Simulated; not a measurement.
PBE against PBE0 for H8O3Si3 (SMILES O[SiH2][Si](O)(O)[SiH3]), multiplicity 1. Each level is taken at its own relaxed geometries (where no basis is named, def2-TZVP; DFT functionals carry a dispersion term only where D3 is named).

The structure compared is the lowest at PBE0 among those that both levels reach and that pass the checks made (modes over 15 cm⁻¹, clear bonding, no singlet with degenerate open orbitals and, where defined, T1 under 0.022 for singlets or 0.03 for open shells and <S²> within 0.1 of the pure value). Its geometry at PBE0:

```xyz
14

O     -2.0015    -1.8263    -0.5904
Si    -1.8348    -0.2859     0.0196
Si     0.4984    -0.1928     0.3226
O      1.1010    -1.4361    -0.5831
O      0.7338    -0.3985     1.9457
Si     1.6179     1.7335    -0.4231
H     -2.8814    -2.1372    -0.8083
H     -2.6275    -0.1143     1.2701
H     -2.3400     0.7237    -0.9574
H      0.4905    -2.1656    -0.7281
H      1.6379    -0.3991     2.2667
H      1.0553     2.9412     0.2429
H      1.4826     1.9014    -1.8948
H      3.0674     1.6560    -0.0824
```
Charge 0, spin multiplicity 1.

```
quantity                                                                                                                                       PBE   PBE0  PBE − PBE0
-------------------------------------------------------------------------------------------------------------------------------------------  -----  -----  ----------
O[SiH2][Si](O)(O)[SiH3] (C1) above O[SiH2][Si](O)(O)[SiH3] (C1) [another conformation, O–Si–Si–Si torsions 94° against 134°] (kcal/mol)        0.7    1.0        -0.2
O[SiH2][Si](O)(O)[SiH3] (C1) above O[SiH2][Si](O)(O)[SiH3] (C1) [another conformation, H–O–Si–O torsions 59/117° against 65/89°] (kcal/mol)    0.2    0.2        -0.1
mean O–H bond (Å)                                                                                                                            0.972  0.960      +0.012
mean O–Si bond (Å)                                                                                                                           1.676  1.657      +0.020
mean Si–H bond (Å)                                                                                                                           1.500  1.490      +0.009
mean Si–Si bond (Å)                                                                                                                          2.362  2.352      +0.010
highest mode (cm⁻¹)                                                                                                                           3752   3914        -161
harmonic zero-point energy (kcal/mol)                                                                                                        51.86  53.78       -1.92
```

Energy differences are electronic, without zero-point terms. The ab initio and DFT runs are restricted. Only some starts were tried; other isomers or loose complexes may lie lower. Modes are matched by rank, not by symmetry. 

PBE0 is itself an approximate functional, so these are differences between two approximations. Differences are taken before rounding.
Bonds are judged by distance (1.2 times the sum of covalent radii, 1.32 for bridging hydrogen, 1.5 where pieces are held stiffly; atoms across a flat four-ring of two O, N, S or halogen bridges, and doubly bridged s-block atoms, are not joined).
